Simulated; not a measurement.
Basis sets compared for Co(NO)(CO)2(CNMe) (C4H3CoN2O3). The state is a singlet with charge 0. Geometry r2SCAN-D4/def2-SVP. The program on 4 threads of Arm Neoverse V1 on a shared host; times are rough, and most runs start from earlier orbitals.

```xyz
13

Co    0.033    0.378    1.466
N     1.347    1.202    2.003
O     2.262    1.784    2.414
C    -1.530    1.218    1.628
O    -2.529    1.777    1.751
C    -0.256   -1.200    2.240
O    -0.426   -2.211    2.764
C     0.079   -0.044   -0.318
N     0.134   -0.298   -1.467
C     0.207   -0.591   -2.840
H     0.190    0.338   -3.432
H    -0.648   -1.216   -3.142
H     1.137   -1.136   -3.067
```

Binding counts from free atoms (Co quartet, N quartet, O triplet, C triplet, H doublet) in the same basis, without a counterpoise term.

| level | functions | energy (Eh) | HOMO (eV) | LUMO (eV) | binding per atom (eV) | wall time |
| --- | --- | --- | --- | --- | --- | --- |
| PBE-D4/def2-SVP | 172 | -1870.9483 | -5.32 | -2.43 | 5.25 | 2.1 s |
| PBE-D4/def2-TZVP (with forces) | 342 | -1871.7071 | -5.55 | -2.64 | 5.12 | 6.5 s |
| r2SCAN-D4/def2-TZVP | 342 | -1872.1735 | -5.71 | -2.56 | 4.82 | 9 s |
| PBE0-D4/def2-SVP | 172 | -1870.8396 | -6.42 | -1.37 | 4.76 | 3.5 s |

Estimate the rows for PBE-D4/def2-TZVPD, r2SCAN-D4/def2-TZVPD, PBE0-D4/def2-TZVPD.


| level | functions | energy (Eh) | HOMO (eV) | LUMO (eV) | binding per atom (eV) | wall time |
| --- | --- | --- | --- | --- | --- | --- |
| PBE-D4/def2-TZVPD | 417 | -1871.7097 | -5.59 | -2.70 | 5.12 | 9.5 s |
| r2SCAN-D4/def2-TZVPD | 417 | -1872.1752 | -5.73 | -2.59 | 4.81 | 15 s |
| PBE0-D4/def2-TZVPD | 417 | -1871.5961 | -6.61 | -1.56 | 4.68 | 17 s |
